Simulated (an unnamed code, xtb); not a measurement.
**CHBeGeO+: which of two structures lies lower**

Structure X is a singlet given by its coordinates and structure Y is a singlet given by its coordinates. Both are isolated ions in the gas phase, relaxed with r2SCAN-D4/def2-TZVP.

X (Å):

```xyz
5

C     0.7627   -0.8230    2.6375
Be   -0.3340   -1.9988    1.6647
Ge    0.6502   -0.1546    0.7993
O     0.8769   -2.1590    2.4981
H     0.9023   -0.4373    3.6500
```

Close contacts (Å): C1–Be2 1.88, C1–Ge3 1.96, C1–O4 1.35, Be2–Ge3 2.26, Be2–O4 1.48, C1–H5 1.09.

Y (Å):

```xyz
5

C     0.8408   -1.1151    1.9224
Be   -0.3090   -1.0487    3.2713
Ge    1.5361   -1.2095    0.0328
O     2.0985   -1.1134    1.9215
H    -1.2541   -1.0042    4.1853
```

Close contacts (Å): C1–Be2 1.77, C1–Ge3 2.02, C1–O4 1.26, Ge3–O4 1.97, Be2–H5 1.32.

Energies in hartree; the thermal terms are from r2SCAN-D4/def2-TZVP harmonic frequencies (ideal gas, rigid rotor, one conformer each, 298.15 K, 1 atm) and include the zero-point energy:

```
                                 X            Y
E, CCSD(T)/def2-TZVPP  −2203.746256  −2203.740473
    zero-point energy      0.020663      0.015574
         H(298 K) − E      0.025826      0.021587
         G(298 K) − E     −0.007017     −0.013041
```

Problem. Work out ΔE, ΔE₀, ΔH and ΔG for X → Y in kJ/mol (1 Eh = 2625.50 kJ/mol) and the equilibrium ratio [Y]/[X].

Solution. 1. ΔE = −2203.740473 − (−2203.746256) = +0.005783 Eh = +15.18 kJ/mol.
2. ΔE₀ = ΔE + ΔZPE = +0.005783 + (−0.005089) Eh = +1.82 kJ/mol.
3. ΔH = ΔE + (−0.004239) Eh = +4.05 kJ/mol.
4. ΔG = ΔE + (−0.006024) Eh = −0.63 kJ/mol, so ΔS = (ΔH − ΔG)/T = +15.7 J/(mol K).
5. kT = 0.9442 mEh, so K = [Y]/[X] = exp(−ΔG/kT) = exp(+0.26) ≈ 1.3.

The two are too close for this level to say which is favoured. An error of 4 kJ/mol in ΔG would change K by a factor of 5. GFN2-xTB, HF/STO-3G, HF/def2-TZVPP gave ΔE the other sign. Large T1 diagnostics make the coupled-cluster value less sure. Mirror images and further conformers aren't counted.

Other levels gave ΔE = −72.8 (GFN2-xTB); −19.5 (HF/STO-3G, GFN2-xTB geometries); +18.4 (r2SCAN-D4/def2-SVP, GFN2-xTB geometries); +48.4 (r2SCAN-D4/def2-TZVP); −24.3 (HF/def2-TZVPP); +18.4 (MP2/def2-TZVPP) kJ/mol. The correlated steps freeze 11 core orbitals; the filled d shell of Ge is correlated; the last core shell of Be is correlated, in a basis made for valence electrons. Programs: unnamed code, xtb 6.7.1.

Wall time of the runs with 5 atoms in the input: unnamed code (10 runs), 0.43 s to 1.9 min each. They ran on 2 threads of Intel Xeon at 2.5 GHz (Skylake/Cascade Lake). The hosts were shared, and the unnamed code was a development build.
